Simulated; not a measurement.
Species: Rf. Configuration: [Hg] 5f14 6p5.75 6d2 7s2 7p0.25 (fractional occupations, a model configuration).

Method: Dirac Kohn-Sham, LDA (Slater exchange, Perdew-Wang correlation), spin-unpolarised, spherical densities, finite nucleus; open shells fill j = l - 1/2 first; Fermi nuclear charge, rms radius 5.95 fm (estimated from 0.836 A^(1/3) + 0.57 fm); computed with a radial shooting solver on a logarithmic mesh with Libxc functionals.

Energy parts (eV):
total: -1052922.70
kinetic: 1396149.72
electron-nucleus: -2818098.45
Hartree: 384997.37
exchange-correlation: -15971.33

Orbitals (lengths in bohr, moments of r in powers of bohr; r(max) is where P^2 peaks; r(90%) holds 90 % of the orbital's charge):
orbital  occ.  eigenvalue (eV)    r(max)      <r>  r(90%)
1s1/2       2        -157010.4  0.006363  0.01125  0.0212
2s1/2       2        -30805.44   0.03980  0.04628  0.0741
2p1/2       2        -29905.17   0.02713  0.03663  0.0632
2p3/2       4        -22721.18   0.03778  0.04864  0.0792
3s1/2       2        -8069.044    0.1134   0.1215   0.180
3p1/2       2        -7640.275    0.1039   0.1130   0.172
3p3/2       4        -5933.187    0.1247   0.1345   0.202
3d3/2       4        -5257.019   0.09486   0.1151   0.179
3d5/2       6        -4939.629    0.1002   0.1211   0.187
4s1/2       2        -2197.592    0.2511   0.2614   0.375
4p1/2       2        -1993.992    0.2457   0.2576   0.374
4p3/2       4        -1522.259    0.2847   0.2979   0.430
4d3/2       4        -1201.419    0.2709   0.2905   0.429
4d5/2       6        -1119.775    0.2814   0.3018   0.445
4f5/2       6        -696.6839    0.2327   0.2827   0.433
4f7/2       8        -673.4780    0.2372   0.2880   0.440
5s1/2       2        -521.0651    0.5063   0.5257   0.741
5p1/2       2        -434.2733    0.5141   0.5385   0.765
5p3/2       4        -307.0548    0.5905   0.6222   0.884
5d3/2       4        -180.1391    0.6195   0.6729   0.975
5d5/2       6        -161.5680    0.6428   0.7007    1.02
5f5/2       6         -19.4873    0.7356   0.9292    1.46
5f7/2       8         -16.4920    0.7515   0.9598    1.51
6s1/2       2         -77.3599     1.049    1.144    1.63
6p1/2       2         -50.2767     1.125    1.259    1.81
6p3/2    3.75         -29.7182     1.344    1.539    2.24
6d3/2       2          -3.2076     1.855    2.581    4.16
6d5/2       0          -2.2736     2.008    2.878    4.70
7s1/2       2          -6.1837     2.736    3.244    4.79
7p1/2    0.25          -2.2257     3.503    4.356    6.62
7p3/2       0          -1.1214     4.503    5.624    8.59

The highest occupied level is 7p1/2 at -2.226 eV. The configuration is held as typed, so some empty levels lie below it. The electron density at the nucleus is 1.711e+07 e/bohr^3.

Run time: the calculation behind this took 0.31 s of wall time on one thread (processor not recorded).
